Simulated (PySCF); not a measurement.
Intended: Cl$_{3}$In (SMILES [Cl][In]([Cl])[Cl]), singlet, at a GFN2-xTB geometry (such geometries of metal compounds can be far from the true shape) (core potentials on In), B3LYP/def2-SVP in PySCF.

PySCF was given this input:
```python
from pyscf import gto, scf, dft

mol = gto.M(
    atom='''
In
Cl 1 2.296288
Cl 1 2.296288 2 120.000000
Cl 1 2.296288 2 120.000000 3 180.000000
''',
    basis='def2-vp',
    ecp={'In': 'def2-vp'},
    charge=0,
    spin=0,
    verbose=3,
)

mf = dft.RKS(mol)
mf.xc = 'b3lyp'
mf.kernel()
```

It wrote (shortened):

```
Traceback (most recent call last):
  File "site-packages/pyscf/gto/basis/__init__.py", line 695, in load
  File "site-packages/basis_set_exchange/api.py", line 213, in get_basis
  File "site-packages/basis_set_exchange/api.py", line 84, in _get_basis_metadata
KeyError: 'Basis set def2-vp does not exist'

During handling of the above exception, another exception occurred:

Traceback (most recent call last):
  File "input.py", line 3, in <module>
  File "site-packages/pyscf/gto/mole.py", line 119, in M
  File "site-packages/pyscf/gto/mole.py", line 2563, in build
  File "site-packages/pyscf/gto/mole.py", line 458, in format_basis
  File "site-packages/pyscf/gto/mole.py", line 493, in converter
  File "site-packages/pyscf/gto/mole.py", line 486, in load
  File "site-packages/pyscf/gto/basis/__init__.py", line 698, in load
pyscf.lib.exceptions.BasisNotFoundError: def2-vp
```

Task: Why isn't this the intended calculation, and what should change?

Result: The basis name is misspelt as def2-vp. The run stops with an error: `pyscf.lib.exceptions.BasisNotFoundError: def2-vp`. Mend: type def2-SVP.
```diff
 ''',
-    basis='def2-vp',
-    ecp={'In': 'def2-vp'},
+    basis='def2-svp',
+    ecp={'In': 'def2-svp'},
     charge=0,
```
The mended run converges to -1570.54784 Eh.
